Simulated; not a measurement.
Geometry optimisation, RKS PBE-D4/def2-SVP.

input.yaml

```yaml
crystal:
  periodic: [false, false, false]
  atoms:
    - { symbol: C, position_ang: [-0.55227, 1.21024, -0.26424] }
    - { symbol: S, position_ang: [0.9649, 0.65096, -0.1165] }
    - { symbol: B, position_ang: [0.68263, -1.21454, 0.26695] }
    - { symbol: F, position_ang: [-0.54106, -1.57063, 0.32107] }
    - { symbol: H, position_ang: [-0.70305, 2.26052, -0.48693] }
    - { symbol: H, position_ang: [-1.43789, 0.59384, -0.15381] }
    - { symbol: H, position_ang: [1.58674, -1.93039, 0.43346] }
total_charge: 1
basis:
  gaussian: { orbitals: def2-SVP }
hamiltonian:
  xc: pbe
  dispersion: d4
relax:
  f_tol: 0.015
  max_steps: 40
```

Launched with:

```bash
$ dft run input.yaml --threads 1 --pin off --max-ram 2048MiB --backend cpu --events-out ev --progress --plain --runs-dir out
```

Question: Where does it end, and by what steps?

Answer: The forces met the threshold. Limits of this set-up: the dipole of an ion depends on the origin. After 5 steps the energy has fallen by 0.082 eV; H7 moved furthest, 0.05 Å.

```csv
step,energy less start (eV),largest force component (eV/Å),accepted
0,0.0000,1.245,yes
1,-0.0710,0.357,yes
2,-0.0635,0.571,no
3,-0.0809,0.089,yes
4,-0.0763,0.236,no
5,-0.0823,0.014,yes
```

```xyz
7
Properties=species:S:1:pos:R:3
C -0.556 1.230 -0.268
S 0.975 0.662 -0.120
B 0.664 -1.244 0.273
F -0.578 -1.606 0.325
H -0.697 2.304 -0.497
H -1.448 0.583 -0.149
H 1.641 -1.930 0.436
```

Whether the end is a true minimum wasn't checked by a vibrational analysis.

Run time: 12 s on 1 CPU thread of a shared host.
